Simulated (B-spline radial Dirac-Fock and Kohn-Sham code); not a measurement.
# How the binding energies of Es⁶⁴⁺ add up

System: einsteinium as Es⁶⁴⁺, [Ar] 3d10 4s2 4p5; nuclear rms radius 5.8505 fm (A = 252).

Method: multi-electron Dirac-Fock with separately optimised hole states, Breit and Lamb-shift corrections added in first order. Computed with an atomic code on a B-spline grid. No correlation. Energies are counted from the vacuum level. Subshells whose hole state is unreliable or did not converge are left out.

All terms are in eV, carry their sign (relaxation lowers the binding energy) and add up to the binding energy; ⟨r⟩ is the mean radius of the orbital in the initial state.

| subshell | −ε (Koopmans) | relaxation | Gaunt | retardation | self-energy | vacuum polarisation | binding energy | ⟨r⟩ (bohr) |
| --- | --- | --- | --- | --- | --- | --- | --- | --- |
| K (1s) | 143452.9 | -68.32 | -693.67 | 68.13 | -463.51 | 129.67 | 142425.2 | 0.012 |
| L1 (2s) | 30954.8 | -25.85 | -89.91 | 7.39 | -80.18 | 21.92 | 30788.2 | 0.050 |
| L2 (2p1/2) | 30044.9 | -31.64 | -147.31 | 12.78 | -10.29 | 3.39 | 29871.8 | 0.040 |
| M1 (3s) | 10837.7 | -5.66 | -20.62 | 1.93 | -19.49 | 5.37 | 10799.2 | 0.129 |
| M2 (3p1/2) | 10434.1 | -6.69 | -32.51 | 2.47 | -3.09 | 0.93 | 10395.3 | 0.121 |
| M4 (3d3/2) | 8461.0 | -6.90 | -14.94 | 1.53 | 1.06 | -0.22 | 8441.6 | 0.120 |
| M5 (3d5/2) | 8194.7 | -6.19 | -10.89 | 1.68 | 0.41 | -0.21 | ? | 0.125 |
| N1 (4s) | 5200.6 | -0.71 | -7.15 | 0.80 | -6.55 | 1.81 | 5188.8 | 0.259 |
| N2,3 (4p) | 4701.3 | -0.71 | -8.09 | 1.58 | -0.86 | 0.06 | 4693.3 | 0.281 |

Question: Which binding energy belongs in the row of M5 (3d5/2)?

Answer: 8179.5 eV, the sum of the terms in that row (to rounding).

For the deepest level, K (1s), the Breit terms make up -0.439 % of the binding energy, QED -0.234 % and orbital relaxation -0.048 %.

Spin-orbit splittings: 3d 262.0 eV.

Going to the tabulated ground configuration of the next ion removes an electron from N2,3 (4p), computed at 4693.3 eV. NIST lists 4537 ± 24 eV as the ionisation energy of this species (theoretical), -156.26 eV from the computed value. Where a p, d or f shell is open in either ion the computed value averages over both j values and all terms, while the table refers to the lowest levels; that difference holds spin-orbit splitting (largest in heavy or highly charged ions), term energies where several electrons share open shells, and correlation, and it can reach 10 % or more.
